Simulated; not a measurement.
Two isomers of C3H10SSi: A = `C[SiH2]C(C)S`, B = `CCC[SiH2]S`.

Program: an electronic-structure code. Geometries: PBE0-D4/def2-TZVP. ΔE: electronic, gas phase. CBS: MP2 limit from def2 TZ/QZ plus the TZ coupled-cluster correction, frozen cores. Functionals use def2-TZVPP. B3LYP here is the variant with VWN-RPA as its local correlation; programs differ in this. One conformer a species, not always the lowest.

A:

```xyz
15

C     1.8522   -0.3890   -0.6031
Si    0.0922   -0.1500   -1.1762
C    -1.0383    0.3769    0.2410
C    -1.0121   -0.5952    1.4133
S    -0.5220    2.0115    0.8683
H     2.2203    0.5155   -0.1147
H     1.9279   -1.2178    0.1044
H     2.5029   -0.6126   -1.4516
H     0.0221    0.9001   -2.2319
H    -0.4379   -1.4203   -1.7556
H    -2.0648    0.4647   -0.1262
H    -1.3384   -1.5872    1.0908
H    -1.6768   -0.2682    2.2175
H    -0.0066   -0.6891    1.8314
H    -0.5206    2.6608   -0.3075
```

B:

Z-matrix (Å, degrees):
```
C
C 1 1.520
H 1 1.093 2 111.0
H 1 1.093 2 110.9 3 119.5
H 1 1.093 2 111.5 3 -120.3
C 2 1.526 1 112.9 3 -60.1
H 2 1.096 1 109.4 3 62.3
H 2 1.096 1 109.2 3 178.1
Si 6 1.871 2 114.3 1 178.3
H 6 1.096 2 110.2 1 -59.5
H 6 1.098 2 110.1 1 57.5
S 9 2.144 6 112.9 2 60.3
H 9 1.485 6 111.2 2 176.6
H 9 1.489 6 109.7 2 -62.1
H 12 1.344 9 94.7 6 -67.9
```

(1) Which is lower in electronic energy at CCSD(T)/CBS, and by how much? (An estimate is asked.)

(2) Give E(B) − E(A) in kJ/mol with MP2/def2-TZVPP, B3LYP-D4, CCSD(T)/def2-TZVPP, B2PLYP, B3LYP, PBE-D4, HF/def2-TZVPP. (Estimate.)

Largest T1 diagnostic: 0.010.

## Answers

(1) The calculation gave: B, by 67.5 kJ/mol.

(2) Computed: MP2/def2-TZVPP -66.9, B3LYP-D4 -65.8, CCSD(T)/def2-TZVPP -67.5, B2PLYP -69.6, B3LYP -71.5, PBE-D4 -65.5, HF/def2-TZVPP -79.2. None reverses the order clearly.

In def2-TZVPP, CCSD(T) changes the Hartree–Fock value by +11.6 kJ/mol (the triples alone add +2.3 kJ/mol) and MP2 changes it by +12.3 kJ/mol. The D4 term adds +5.7 kJ/mol with B3LYP and +2.9 kJ/mol with PBE0; it sums over pairs of atoms, weighted by their polarisabilities, and B3LYP, whose exchange is more repulsive, gets the larger term.

Wall times of runs on species here (15 atoms): PBE0-D4/def2-TZVPP single point (2 runs), 2 to 2.9 s each; PBE-D4/def2-TZVPP single point (2 runs), 2.6 to 2.7 s each; B3LYP-D4/def2-TZVPP single point (2 runs), 3.1 to 3.6 s each; CCSD(T)/def2-TZVPP single point (2 runs), 4.2 to 5 s each; PBE0-D4/def2-TZVP relaxation (2 runs), 12 s each. They ran on one NVIDIA H100 GPU, with 2 threads of AMD EPYC 7R13. The hosts and some GPUs were shared, so the times are rough. The program was a development build.
